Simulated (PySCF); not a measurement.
Computed with PySCF with ωB97X-D3(BJ)/def2-TZVP // PBE0-D3(BJ)/def2-TZVP. Isolated molecules, 0 K electronic values unless said otherwise. Delta-SCF ions had no search for a lower state. 

Reference species (SMILES): `C=[Si](C)C` (neutral, multiplicity 1).

```
Property                                   Value
--------------------------------------  --------
vertical ionisation energy (Delta-SCF)   7.92 eV
HOMO–LUMO gap                           10.13 eV
HOMO                                    -8.18 eV
S1 oscillator strength                     0.394
```

Changed species: `C/C=[SiH]/C`.

Task: Predict the effect on the vertical ionisation energy (Delta-SCF), HOMO–LUMO gap, HOMO and S1 oscillator strength.

Result: the vertical ionisation energy (Delta-SCF) falls by 0.14 eV, to 7.78 eV; the HOMO–LUMO gap falls by 0.62 eV, to 9.51 eV; the HOMO goes up by 0.16 eV, to -8.02 eV; the S1 oscillator strength rises by 0.031, to 0.425.
